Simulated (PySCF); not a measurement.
A side-by-side comparison of computed properties.

First species: C₇H₃ClO₃.
Bonds: C1–C2 (triple), C2–C3, C3–C4 (double), C4–C5, C5–Cl6, C4–C7, C7–O8 (double), C7–O9, O9–C10, C10–O11 (double), C3–C10. Hydrogens: H12 on C1; H13, H14 on C5.

Second species: C5H7P3Si.
SMILES: `C=CC1=PC=PC([SiH3])=P1`

Levels: PBE0/pcSseg-1 for dipole moment, HOMO energy, LUMO energy and HOMO–LUMO gap; GFN2-xTB for rotational constant A and rotational constant C. Geometries: GFN2-xTB. All species are isolated and taken at one optimised geometry, non-relativistic unless stated. Electronic properties by PySCF.

Dipoles, sizes and rotational constants follow the conformer. The torsions of the flexible species, by atom-mapped SMILES:
- `[CH:1]#[C:2][C:3]1=[C:4]([CH2:5][Cl:6])[C:7](=[O:8])[O:9][C:10]1=[O:11]`: C3–C4–C5–Cl6 -79°
- `[CH2:1]=[CH:2][c:3]1[p:4][cH:5][p:6][c:7]([SiH3:8])[p:9]1`: C1–C2–C3–P4 1°

| property | column X | column Y |
| --- | --- | --- |
| dipole moment | 0.78 D | 4.55 D |
| HOMO energy | -6.88 eV | -8.48 eV |
| LUMO energy | -2.94 eV | -3.76 eV |
| HOMO–LUMO gap | 3.94 eV | 4.72 eV |
| rotational constant A | 1.565 GHz | 1.185 GHz |
| rotational constant C | 0.442 GHz | 0.551 GHz |

Task: Which column belongs to which species?

Result: Column X is the second species and column Y the first. The first has 14 atoms and 86 electrons, the second 16 and 96.

Task: How does each property change from the first species to the second?

Result: dipole moment -3.77 D; HOMO energy +1.60 eV; LUMO energy +0.82 eV; HOMO–LUMO gap -0.78 eV; rotational constant A +0.380 GHz; rotational constant C -0.109 GHz.

On the first: The dipole equals about 15.2 × 10⁻³⁰ C·m (1 D = 3.33564 × 10⁻³⁰ C·m). A dipole of 4.55 D is allowed in C1, and pure rotational transitions are dipole-allowed.

On the second: In atomic units the dipole is 0.31 e·bohr (1 au = 2.5417 D).

Run times: of two timed runs behind this (PBE0/pcSseg-1 NMR shielding; inputs of 14 to 16 atoms), the shorter needed 39 s of wall time and the longer 79 s, on one thread of Arm Neoverse N1 or Arm Neoverse V1. The hosts were shared, so the times are rough.
